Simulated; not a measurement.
The numbers below are computed, except where a source is named.
Task: Species: Bh. Configuration: [Rn] 5f14 6d6 7s1 (not the ground configuration). Code: a radial shooting solver on a logarithmic mesh with Libxc functionals. Model: scalar-relativistic Kohn-Sham, r2SCAN, spin-unpolarised, spherical densities, finite nucleus; meta-GGA in the generalised Kohn-Sham scheme; Fermi nuclear charge, rms radius 5.97 fm (estimated from 0.836 A^(1/3) + 0.57 fm). Some entries of the table are withheld. Estimate them.

orbital,occ.,eigenvalue (Ry),r(max) (bohr)
1s,2,-12497.41,0.005937
2s,2,-2491.076,0.03746
2p,6,-1930.361,0.03389
3s,2,-659.8627,0.1076
3p,6,-508.7826,(1)
3d,10,-407.5940,0.09472
4s,2,-183.7333,0.2385
4p,6,-134.6377,0.2629
4d,10,-95.90372,0.2655
4f,14,-58.62396,0.2254
5s,2,-45.05115,0.4802
5p,6,-29.08062,0.5435
5d,10,-15.29996,(2)
6s,2,-7.19257,0.9779
6p,6,-3.21560,1.190
5f,14,(3),0.6846
7s,1,-0.50912,2.469
6d,6,-0.27611,1.667

Result: 
(1) 3p r(max) (bohr): 0.1146
(2) 5d r(max) (bohr): 0.6001
(3) 5f eigenvalue (Ry): -2.61707

Run time: the calculation behind this took 0.22 s of wall time on one thread (processor not recorded).
